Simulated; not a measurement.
Input (MP2/def2-TZVP):

Input:
```yaml
crystal:
  periodic: [false, false, false]
  atoms:
    - {symbol: Sb, position_ang: [-0.00000000, -0.00000000, -0.03312522]}
    - {symbol: H, position_ang: [0.00000000, 0.00000000, 1.68938604]}
basis:
  gaussian:
    orbitals: def2-TZVP
magnetization: {spin_polarized: true, initial_magnetization: 2}
correlation: {method: mp2, electrons: outside_noble_gas}
relax: {f_tol: 0.003, max_steps: 100}
```

End of the output:

```
second order -2.20309691 eV of doubles, -0.00000000 eV of singles
the calculation of the forces begins
relax step   2: F+E_penalty+E_count = -6528.49362099 eV  Δ(F+E_penalty+E_count) = -4.616e-4 eV  max|allowed force component| = 1.198e-1 eV/Å  Δτ_max = 0.0097 Å  (35 SCF iters, accepted)
these checks for a lower state are left out or cut short: starts, cluster_reference, orbital_swaps, neighbouring_geometries, increment
integrals: 0.01 GiB planned
566 factors; integrals over basis functions are off by at most 3.5e-4 eV
mean field: 0.11 GiB planned
mean field evaluation 32: about -6526.2900 eV, gradient 2.6e-6 eV
mean field -6526.29004493 eV, -239.8367354728 hartree, gradient 2.6e-6 eV, S^2 2.020770; 0 other end points of the search recorded, 0 dependent functions left out
9 core orbitals not correlated
reference -6526.29004493 eV, -239.8367354728 hartree; 4, 2 occupied and 43, 45 virtual orbitals, 566 factors
densities: 0.09 GiB planned
second order -2.20405500 eV of doubles, -0.00000000 eV of singles
the calculation of the forces begins
relax step   3: F+E_penalty+E_count = -6528.49409993 eV  Δ(F+E_penalty+E_count) = -4.789e-4 eV  max|allowed force component| = 2.435e-3 eV/Å  Δτ_max = 0.0039 Å  (37 SCF iters, accepted)
these checks for a lower state are left out or cut short: cluster_reference
integrals: 0.01 GiB planned
566 factors; integrals over basis functions are off by at most 3.5e-4 eV
mean field: 0.11 GiB planned
mean field -6526.29004493 eV, -239.8367354728 hartree, gradient 2.6e-6 eV, S^2 2.020770; 1 other end points of the search recorded, 0 dependent functions left out
9 core orbitals not correlated
reference -6526.29004493 eV, -239.8367354728 hartree; 4, 2 occupied and 43, 45 virtual orbitals, 566 factors
densities: 0.09 GiB planned
second order -2.20405500 eV of doubles, -0.00000000 eV of singles
the calculation of the forces begins
Total energy: -6528.49409993 eV, -239.9177330002 hartree
Atom 0 at     0.000000    -0.000000    -0.027328 Å, force     0.000000     0.000000    -0.002435 eV/Å
Atom 1 at    -0.000000     0.000000     1.683588 Å, force    -0.000000    -0.000000     0.002435 eV/Å
Dipole moment:    -0.000000     0.000000    -0.024293 e Å
Checks for a lower state left out: cluster_reference
```
